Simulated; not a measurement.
Reaction (formal exchange of groups at the Si–Si bond): `OC(O)[SiH2][SiH3]` + CH₄ → `C[SiH2]C(O)O` + SiH₄

Calculated with an electronic-structure code (gas phase, PBE0-D4/def2-TZVP geometries, no zero-point term in ΔE). CBS: MP2 limit from def2 TZ/QZ plus the TZ coupled-cluster correction, frozen cores. This one scheme is used for every species. DFT in def2-TZVPP. B3LYP here is the variant with VWN-RPA as its local correlation; programs differ in this. One conformer a species, not always the lowest.

| level | ΔE (kJ/mol) |
| --- | --- |
| B3LYP-D4 | 8.0 |
| B2PLYP | 3.2 |
| HF/CBS(def2) | -5.3 |
| MP2/CBS(def2) | 0.5 |

**Question.** What does CCSD(T)/CBS give? (An estimate is asked.)

**Answer.** The program gave: +5.2 kJ/mol. The listed levels differ from it by 2.8, -2.0, -10.5, -4.7 kJ/mol.

Largest T1 diagnostic among the species: 0.013.

From PBE to PBE0 (25 % exact exchange), in def2-TZVPP and without D4, ΔE moves by −3.8 kJ/mol. In def2-TZVPP, CCSD(T) changes the Hartree–Fock value by +8.9 kJ/mol (the triples alone add +1.6 kJ/mol) and MP2 changes it by +4.1 kJ/mol.

CCSD(T)/CBS has its own doubt, a few kJ/mol and more with outer-core shells, so smaller differences from it don't rank the levels.

Wall-clock times of runs on species here (5 to 13 atoms): PBE0-D4/def2-TZVPP single point (4 runs), 0.25 to 4.5 s each; CCSD(T)/def2-TZVPP single point (4 runs), 0.55 s to 5.5 min each. They ran on 2 to 4 threads of Arm Neoverse V1 or Intel Xeon Platinum 8488C (where recorded). Some hosts were shared with other jobs. The program was a development build.
